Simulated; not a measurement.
Results of a calculation; reference values are marked as such.
Isoelectronic series with 2 electrons, each ion in its NIST ground configuration. Level of theory: scalar-relativistic Kohn-Sham, PBE, spin-polarised, spherical densities, finite nucleus; Fermi nuclear charge, rms radius of each element as measured or else 0.836 A^(1/3) + 0.57 fm (a radial shooting solver on a logarithmic mesh with Libxc functionals). Total energies (hartree) and orbital eigenvalues (eV):

| ion | configuration | E (hartree) | 1s |
|---|---|---|---|
| Ca18+ | [He] | -389.47259 | -5008.217 |
| Ni26+ | [He] | -774.40605 | -10123.66 |
| Kr34+ | [He] | -1295.79897 | -17092.35 |
| Ru42+ | [He] | -1959.65569 | -25994.76 |
| Te50+ | [He] | -2774.12391 | -36940.24 |
| Nd58+ | [He] | -3750.0514 | -50074.55 |
| Er66+ | [He] | -4901.7176 | -65589.63 |
| Os74+ | [He] | -6248.2496 | -83742.57 |
| Po82+ | [He] | -7815.2577 | -104877.5 |
| U90+ | [He] | -9637.3406 | -129459.0 |
| Hs106+ | [He] | -14269.5078 | -191949.7 |

Estimate the row of Fm98+ ([He]).

Answer. E (hartree) -11765.1692; 1s -158167.0.

Cost: 12 timed runs behind this took 0.03 to 0.04 s of wall time each (median 0.04 s), on one thread (processor not recorded).
